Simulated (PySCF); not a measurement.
B(H)2(Cl)(NH3) (BClH₅N), SMILES BCl.N (of its parts, which are bonded in the computed structure), neutral, multiplicity 1.

Coordinates come from a B3LYP-D3(BJ)/def2-TZVP optimisation.

Computed with TDDFT-ωB97X/def2-SVPD run with PySCF.

Vertical excitations. Isolated molecule, no solvent. State labels are in the subgroup Cs.

```
state  symmetry  energy (eV)  λ (nm)      f                                                                 main pairs
-----  --------  -----------  ------  -----  -------------------------------------------------------------------------
S1           A"         6.93     179  0.000                                                             HOMO→LUMO 91 %
S2           A'         7.71     161  0.090                                                           HOMO−1→LUMO 87 %
S3           A"         8.03     154  0.043                                         HOMO→LUMO+2 69 %, HOMO→LUMO+4 14 %
S4           A"         8.54     145  0.032                                                           HOMO→LUMO+1 83 %
S5           A'         8.63     144  0.113  HOMO−1→LUMO+2 39 %, HOMO→LUMO+3 29 %, HOMO−1→LUMO+4 17 %, HOMO−2→LUMO 7 %
S6           A'         8.76     142  0.004                   HOMO→LUMO+3 59 %, HOMO−1→LUMO+2 21 %, HOMO−1→LUMO+4 11 %
S7           A"         8.83     140  0.003                        HOMO→LUMO+4 48 %, HOMO−3→LUMO 16 %, HOMO→LUMO+2 8 %
S8           A'         9.09     136  0.006                                                           HOMO−2→LUMO 74 %
S9           A"         9.14     136  0.066   HOMO→LUMO+5 23 %, HOMO−1→LUMO+3 21 %, HOMO→LUMO+4 18 %, HOMO−3→LUMO 12 %
S10          A"         9.30     133  0.001                                       HOMO−1→LUMO+3 69 %, HOMO→LUMO+5 12 %
T1           A"         6.91     179      0                                                             HOMO→LUMO 90 %
T2           A'         7.53     165      0                                                           HOMO−1→LUMO 88 %
T3           A"         7.79     159      0                                         HOMO→LUMO+2 54 %, HOMO→LUMO+4 24 %
T4           A'         8.37     148      0                                     HOMO−1→LUMO+2 48 %, HOMO−1→LUMO+4 34 %
```
Triplets are in the Tamm–Dancoff approximation, which puts them higher than full response would, so one can lie above its singlet here.
